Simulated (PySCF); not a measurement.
Relativistic effects on the NMR shieldings of `[O]=[Mo](=[O])([Br])[Br]`, Br2MoO2

Bonds: Mo1-O2 1.661 Å, Mo1-O3 1.661 Å, Mo1-Br4 2.402 Å, Mo1-Br5 2.395 Å.

Level of theory for the GIAO shieldings: PBE0/pcJ-1 (dyall-v2z on Br, dyall-v2z on Mo), no solvent, Gaussian nuclear model, PBE0-D3(BJ)/def2-SVP geometry (PySCF integrals, density fitting).

Equivalent atoms are averaged.

Isotropic shieldings, without relativity:
```csv
atoms,σ (ppm)
Mo1,-1519
Br4/Br5,1647
O2/O3,-845.6
```

Q: How do these values change with scalar relativity and with spin–orbit coupling?

A: 
```
  atoms  place against the nearest atom past Zn  scalar change  spin change  σ, full (ppm)
    Mo1                                  itself           +182         +463           -874
Br4/Br5                                  itself            +37         +358           2042
  O2/O3                                  bonded          +51.2         +7.5         -786.9
```

Scalar change: spin-free X2C less non-relativistic. Spin change: spin–orbit X2C less spin-free X2C; at a heavy nucleus it also holds the spin-dependent field terms, which shield all compounds of the element alike (a few ppm at F already).

Q: How much does spin–orbit coupling lower the total energy, and what happens to the HOMO–LUMO gap?

A: With screened-nuclear spin–orbit coupling the energy falls by 11.4 eV, nearly all of it in the cores of the heavy atoms; the gap goes from 5.27 to 5.17 eV.

Timing: 3 timed runs behind this (inputs of 5 atoms) needed 2.4 to 9.5 min of wall time each, on one thread of Arm Neoverse V2. The hosts were shared, so the times are rough.
